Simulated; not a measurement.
Start from `[TeH]C1[O][AlH][SiH2]1` and change one atom or group to get `C1[O][AlH][SiH2]1`.

PBE0-D4/def2-TZVP geometries, multiplicity 1.

Elements past krypton have def2 core potentials.

```csv
property,`[TeH]C1[O][AlH][SiH2]1`
HOMO energy (B3LYP/def2-TZVPP) / eV,-5.87
HOMO–LUMO gap (PBE0/def2-TZVPP) / eV,4.34
HOMO energy (PBE/def2-TZVPP) / eV,-5.09
HOMO–LUMO gap (B3LYP/def2-TZVPP) / eV,3.97
LUMO energy (ωB97M-V/def2-TZVPP) / eV,-0.06
HOMO–LUMO gap (ωB97M-V/def2-TZVPP) / eV,8.11
```

Give the same properties after the change, and the shifts. (Estimate.)

The program gave:
```tsv
property	`C1[O][AlH][SiH2]1`	shift
HOMO energy (B3LYP/def2-TZVPP) / eV	-6.95	-1.08
HOMO–LUMO gap (PBE0/def2-TZVPP) / eV	5.62	1.28
HOMO energy (PBE/def2-TZVPP) / eV	-6.10	-1.01
HOMO–LUMO gap (B3LYP/def2-TZVPP) / eV	5.27	1.30
LUMO energy (ωB97M-V/def2-TZVPP) / eV	0.17	0.23
HOMO–LUMO gap (ωB97M-V/def2-TZVPP) / eV	9.28	1.17
```

With PBE0 the HOMO falls by 1.04 eV and the LUMO rises by 0.23 eV, so the gap widens by about 1.27 eV. PBE moves the HOMO by -1.01 eV and ωB97M-V by -0.94 eV.

B3LYP here is the variant with VWN-RPA as its local correlation; programs differ in this.

Spin–orbit coupling is left out; it splits and shifts lone-pair levels of the heavy atoms by tenths of an eV.

Positive LUMOs are unbound, so they and the gaps depend on the basis.

Wall-clock times of runs on species here (9 to 10 atoms): PBE0-D4/def2-TZVPP single point (2 runs), 2 to 4.9 s each on 2 to 4 threads; B97M-V/def2-TZVPP single point, 5 s on 2 threads; PBE0-D4/def2-TZVP relaxation (2 runs), 15 to 71 s each on 2 to 4 threads; PBE0-D4/def2-TZVP vibrational analysis, 83 s on 2 threads. They ran on Arm Neoverse V1 or Intel Xeon 6975P-C. The hosts were shared with other jobs. The program was a development build.
